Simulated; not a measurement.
The numbers below are computed, except where a source is named.
Fractional charge and spin in the 6p shell of astatine: the spin-up occupation runs from 1 to 2 and the spin-down occupation from 0 to 1; the fullest corner is At2+, [Hg] 6p(up 2, down 1). Code: a radial shooting solver on a logarithmic mesh with Libxc functionals. Model: scalar-relativistic Kohn-Sham, PBE, spin-polarised, spherical densities, finite nucleus; Fermi nuclear charge, rms radius of each element as measured or else 0.836 A^(1/3) + 0.57 fm. Energy (eV) minus the two flat planes that join the four corners (they meet along the diagonal where the two added fractions sum to one electron); zero is where a piecewise linear energy would lie.

\begin{tabular}{lrrrrr}
down \ up & 1 & 1.25 & 1.5 & 1.75 & 2 \\ \hline
0 & 0.000 & -0.887 & -1.179 & -0.882 & 0.000 \\
0.25 & -0.865 & -1.105 & -0.759 & 0.168 & -0.813 \\
0.5 & -1.151 & -0.752 & 0.225 & -0.711 & -1.080 \\
0.75 & -0.860 & 0.169 & -0.718 & -1.041 & -0.807 \\
1 & 0.000 & -0.834 & -1.108 & -0.828 & 0.000 \\
\end{tabular}

Corners above the fullest one (they belong to At3+ and the next ion): (up 2, down 0) 26.927 eV, (up 1, down 1) 27.828 eV, (up 1, down 0) 64.694 eV. With half an added electron in each spin the energy lies 0.225 eV from the planes, and with half an added electron in spin up alone -1.179 eV. The planes are only a guide here: the flat-plane condition holds for ground states with one frontier orbital, while this shell is degenerate and averaged over m.

Cost: 25 timed runs behind this took 0.23 to 2.8 s of wall time each (median 0.24 s), on one thread (processor not recorded).
